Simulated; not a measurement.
All-electron atom: Sg IV in [Rn] 5f14 6d2 6f1 (not the ground configuration). Method: scalar-relativistic Kohn-Sham, PBEsol, spin-polarised, spherical densities, point nucleus; open shells are filled with parallel spins first (spin-orbit coupling, left out, can overturn this in heavy ions); computed with a radial shooting solver on a logarithmic mesh with Libxc functionals.

Radial electron density D(r) = 4 pi r^2 rho(r):

r (bohr),D(r) (e/bohr),spin D(r)
0.002819,124.3,-0.000321
0.003882,147.5,-0.000373
0.005388,161.3,-0.000432
0.007421,159.6,-0.000557
0.0103,145.6,-0.000882
0.01419,138.2,-0.00137
0.01969,160.7,-0.000910
0.02712,203.7,0.00452
0.03765,215.0,0.0227
0.05184,180.5,0.0528
0.07197,184.0,0.0665
0.09911,215.4,0.0242
0.1376,164.9,-0.00496
0.1895,149.2,0.0855
0.263,155.1,0.0709
0.3622,80.96,0.0132
0.5028,63.33,0.250
0.6925,52.87,0.0398
0.9613,28.65,0.128
1.324,14.24,1.13
1.838,4.751,1.43
2.531,1.178,0.833
3.513,0.4150,0.406
4.838,0.1993,0.199
6.716,0.04251,0.0425
9.249,0.002484,0.00248

D(r) has 5 maxima, at r = 0.00612, 0.0339, 0.0975, 0.233, 0.536 bohr, and minima at 0.0135, 0.0604, 0.168, 0.457 bohr, inside which lie 1.79, 10.61, 30.25, 63.09 electrons.

The calculation behind this needed 0.5 s of wall time on one thread (processor not recorded).
